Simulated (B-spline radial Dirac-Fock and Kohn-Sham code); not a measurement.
**Core and valence levels of Am³²⁺**

System: Am³²⁺ in the configuration [Kr] 4d10 4f14 5s2 5p1; nuclear rms radius 5.9048 fm (A = 243).

These are calculated numbers from a B-spline atomic structure program; the model is Dirac-Fock (average of configuration) total-energy differences with a finite nucleus, the Breit interaction including its frequency dependence, and self-energy and vacuum-polarisation corrections. No correlation. Energies are counted from the vacuum level.

All terms are in eV, carry their sign (relaxation lowers the binding energy) and add up to the binding energy; ⟨r⟩ is the mean radius of the orbital in the initial state.

| subshell | −ε (Koopmans) | relaxation | Breit | QED | binding energy | ⟨r⟩ (bohr) |
| --- | --- | --- | --- | --- | --- | --- |
| 1s | 126889.2 | -90.26 | -536.75 | -287.52 | 125974.7 | 0.013 |
| 2s | 24966.9 | -48.00 | -68.01 | -48.63 | 24802.2 | 0.054 |
| 2p1/2 | 24113.4 | -53.90 | -112.46 | -4.59 | 23942.4 | 0.043 |
| 2p3/2 | 19610.7 | -47.37 | -58.64 | -6.55 | 19498.1 | 0.054 |
| 3s | 7149.9 | -21.79 | -14.07 | -11.47 | 7102.5 | 0.140 |
| 3p1/2 | 6761.5 | -23.37 | -23.42 | -1.45 | 6713.3 | 0.131 |
| 3p3/2 | 5701.8 | -19.99 | -11.58 | -1.80 | 5668.4 | 0.150 |
| 3d3/2 | 5097.4 | -23.50 | -10.50 | 0.75 | 5064.1 | 0.129 |
| 3d5/2 | 4887.4 | -22.39 | -7.10 | 0.24 | 4858.2 | 0.135 |
| 4s | 2564.8 | -5.20 | -3.72 | -3.14 | 2552.7 | 0.301 |
| 4p1/2 | 2385.4 | -5.44 | -6.07 | -0.34 | 2373.5 | 0.299 |
| 4p3/2 | 2095.9 | -4.12 | -2.79 | -0.45 | 2088.5 | 0.333 |
| 4d3/2 | 1812.9 | -4.50 | -2.24 | 0.22 | 1806.4 | 0.327 |
| 4d5/2 | 1759.2 | -4.10 | -1.39 | 0.08 | 1753.8 | 0.337 |
| 4f5/2 | 1389.0 | -4.96 | -0.59 | 0.20 | 1383.7 | 0.319 |
| 4f7/2 | 1374.6 | -4.73 | -0.20 | 0.15 | 1369.8 | 0.324 |
| 5s | 1193.2 | -0.55 | -1.23 | -0.99 | 1190.5 | 0.581 |
| 5p | 1062.7 | -0.41 | -1.24 | -0.13 | 1061.0 | 0.643 |

For the deepest level, K (1s), the Breit terms make up -0.426 % of the binding energy, QED -0.228 % and orbital relaxation -0.072 %.

Going to the tabulated ground configuration of the next ion removes an electron from O2,3 (5p), computed at 1061.0 eV. NIST lists 1130 ± 60 eV as the ionisation energy of this species (theoretical), +69.03 eV from the computed value. Where a p, d or f shell is open in either ion the computed value averages over both j values and all terms, while the table refers to the lowest levels; that difference holds spin-orbit splitting (largest in heavy or highly charged ions), term energies where several electrons share open shells, and correlation, and it can reach 10 % or more.
